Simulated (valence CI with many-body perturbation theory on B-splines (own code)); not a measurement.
# Forbidden lines of Am VII

Method: valence CI with perturbative core correlation (CI+MBPT): three valence electrons over a frozen Dirac-Fock core [Rn], radial functions for each j: 8 s, 8 p, 9 d, 9 f, 6 g, 3 h, 2 i, with the one-electron correlation potential Σ1 (screened to all orders), the two-electron term Σ2, the three-electron term Σ3, Breit, model QED; the open f shell's mean field enters the energy denominators; selected single and double excitations, second order for the rest, scaled by the run's own slope (own B-spline code, finite nucleus).

With an open or low-lying f shell, different configurations can be misplaced against each other by up to about 5,000 cm⁻¹. No measured levels were compared; by estimate terms of the open shell hold to a few per cent of their energy, and close levels can change places. Core correlation moves these levels by up to 6100 cm⁻¹, and in measured spectra 5 to 20 % of such shifts remained as error; rates that hang on mixing are uncertain with them. Only levels of the ground parity were solved; by the run's estimate the other parity begins above the list, which can be wrong where configurations are misplaced.

Lines 51 to 100 of 120 in falling wavelength, among levels below 81716 cm⁻¹, chosen from the decays that carry over 1 % of a level's rate. Wavelengths and rates use the calculated energies, so an error of 2000 cm⁻¹ moves a line at 880.2 nm by 18 % and its rate by three times that or more. Weak lines are less certain than strong ones. Lines between different terms over intervals too small for the method are left out, as are lines whose strength nearly cancels.

Names give the largest LS component (configuration and term), which can be under half, so a name can repeat, a term be missing and a line seem to break the LS rules; names also repeat where a configuration has a term twice. Letters in brackets count levels of one name in rising energy.

| λ vac (nm) | Upper | Lower | Type | A (s⁻¹) | Branch % |
| --- | --- | --- | --- | --- | --- |
| 880.2 | 5f3 4D°_3/2 | 5f3 4F°_5/2 | M1 | 7.24e+00 | 35.8 |
| 877.5 | 5f3 2P°_1/2 | 5f3 4D°_3/2 | M1 | 1.26e+01 | 54.7 |
| 866.1 | 5f3 2L°_17/2 | 5f3 2L°_15/2 | M1 | 1.03e+01 | 59.6 |
| 862.4 | 5f3 2H°_11/2 [a] | 5f3 4I°_13/2 | M1 | 3.46e+00 | 18.0 |
| 862.3 | 5f3 2G°_7/2 [a] | 5f3 4G°_5/2 | M1 | 2.53e+01 | 65.8 |
| 860.2 | 5f3 4G°_11/2 | 5f3 4F°_9/2 | M1 | 9.90e-01 | 3.6 |
| 850.2 | 5f3 2H°_9/2 | 5f3 4F°_9/2 | M1 | 1.75e+01 | 44.7 |
| 841.7 | 5f3 2K°_13/2 | 5f3 4I°_13/2 | M1 | 6.37e+00 | 14.0 |
| 793.0 | 5f3 2D°_3/2 [b] | 5f3 4D°_1/2 | M1 | 2.03e+01 | 33.1 |
| 756.3 | 5f3 2D°_5/2 [a] | 5f3 4G°_7/2 | M1 | 3.47e+00 | 9.5 |
| 746.8 | 5f3 2G°_9/2 [b] | 5f3 2G°_7/2 [a] | M1 | 2.34e+01 | 39.7 |
| 742.0 | 5f3 4D°_7/2 | 5f3 4F°_9/2 | M1 | 5.35e-01 | 3.1 |
| 741.8 | 5f3 2D°_3/2 [b] | 5f3 4D°_3/2 | M1 | 2.21e+01 | 36.0 |
| 740.2 | 5f3 4D°_5/2 | 5f3 4F°_5/2 | M1 | 4.17e+00 | 22.9 |
| 737.6 | 5f3 2G°_9/2 [b] | 5f3 4G°_9/2 | M1 | 9.59e+00 | 16.2 |
| 719.4 | 5f3 4G°_9/2 | 5f3 2G°_9/2 [a] | M1 | 1.58e+01 | 42.4 |
| 703.7 | 5f3 2G°_7/2 [a] | 5f3 4F°_5/2 | M1 | 2.34e+00 | 6.1 |
| 678.0 | 5f3 2D°_3/2 [a] | 5f3 4S°_3/2 | M1 | 2.55e+01 | 72.0 |
| 675.9 | 5f3 2I°_13/2 | 5f3 2K°_13/2 | M1 | 5.15e+00 | 25.8 |
| 663.1 | 5f3 2I°_13/2 | 5f3 2H°_11/2 [a] | M1 | 3.95e+00 | 19.8 |
| 656.9 | 5f3 2H°_9/2 | 5f3 4G°_7/2 | M1 | 1.50e+01 | 38.5 |
| 653.3 | 5f3 2D°_3/2 [a] | 5f3 4G°_5/2 | M1 | 5.01e+00 | 14.2 |
| 616.4 | 5f3 2K°_15/2 | 5f3 2K°_13/2 | M1 | 3.40e+01 | 58.0 |
| 611.5 | 5f3 2G°_9/2 [b] | 5f3 2H°_11/2 [a] | M1 | 6.43e+00 | 10.9 |
| 609.8 | 5f3 2L°_15/2 | 5f3 4I°_13/2 | M1 | 1.84e+01 | 60.3 |
| 607.2 | 5f3 2D°_5/2 [a] | 5f3 4F°_7/2 | M1 | 1.50e+01 | 41.1 |
| 604.6 | 5f3 2G°_9/2 [a] | 5f3 4I°_9/2 | M1 | 2.40e+01 | 92.4 |
| 594.8 | 5f3 2D°_5/2 [a] | 5f3 4S°_3/2 | M1 | 8.86e+00 | 24.3 |
| 590.4 | 5f3 4D°_7/2 | 5f3 4G°_7/2 | M1 | 1.06e+00 | 6.1 |
| 586.5 | 5f3 4D°_3/2 | 5f3 4F°_3/2 | M1 | 3.39e+00 | 16.8 |
| 575.8 | 5f3 2D°_5/2 [a] | 5f3 4G°_5/2 | M1 | 2.23e+00 | 6.1 |
| 575.3 | 5f3 2G°_9/2 [b] | 5f3 4F°_9/2 | M1 | 9.66e+00 | 16.4 |
| 567.7 | 5f3 2H°_11/2 [b] | 5f3 2G°_9/2 [a] | M1 | 7.74e+00 | 44.8 |
| 565.0 | 5f3 4F°_9/2 | 5f3 4I°_11/2 | M1 | 3.07e+00 | 14.8 |
| 558.1 | 5f3 4D°_1/2 | 5f3 4F°_3/2 | M1 | 1.49e+01 | 79.9 |
| 558.1 | 5f3 2D°_3/2 [a] | 5f3 4F°_5/2 | M1 | 8.98e-01 | 2.5 |
| 552.3 | 5f3 2H°_11/2 [b] | 5f3 4I°_13/2 | M1 | 4.59e+00 | 26.5 |
| 534.0 | 5f3 2H°_11/2 [a] | 5f3 4I°_11/2 | M1 | 5.57e+00 | 29.0 |
| 526.0 | 5f3 2K°_13/2 | 5f3 4I°_11/2 | M1 | 3.90e+01 | 86.0 |
| 520.9 | 5f3 4D°_5/2 | 5f3 4F°_3/2 | M1 | 9.57e+00 | 52.4 |
| 510.5 | 5f3 2P°_1/2 | 5f3 4S°_3/2 | M1 | 4.95e+00 | 21.5 |
| 502.2 | 5f3 4F°_7/2 | 5f3 4I°_9/2 | M1 | 3.13e+00 | 81.8 |
| 500.5 | 5f3 2D°_5/2 [a] | 5f3 4F°_5/2 | M1 | 2.49e+00 | 6.8 |
| 495.4 | 5f3 4D°_7/2 | 5f3 4F°_7/2 | M1 | 1.93e-01 | 1.1 |
| 479.8 | 5f3 2G°_9/2 [b] | 5f3 4G°_7/2 | M1 | 2.99e+00 | 5.1 |
| 479.3 | 5f3 2I°_13/2 | 5f3 4I°_15/2 | M1 | 4.56e+00 | 22.9 |
| 474.3 | 5f3 4D°_7/2 | 5f3 4G°_5/2 | M1 | 6.30e-01 | 3.6 |
| 464.6 | 5f3 4G°_9/2 | 5f3 4I°_11/2 | M1 | 6.10e+00 | 16.3 |
| 461.4 | 5f3 2D°_3/2 [b] | 5f3 4S°_3/2 | M1 | 7.53e-01 | 1.2 |
| 460.8 | 5f3 4G°_11/2 | 5f3 2G°_9/2 [a] | M1 | 2.91e+00 | 10.6 |

Timing: the calculation behind this took 2 min of wall time on one thread of Intel Xeon at 2.3 GHz. The host was shared with other jobs.
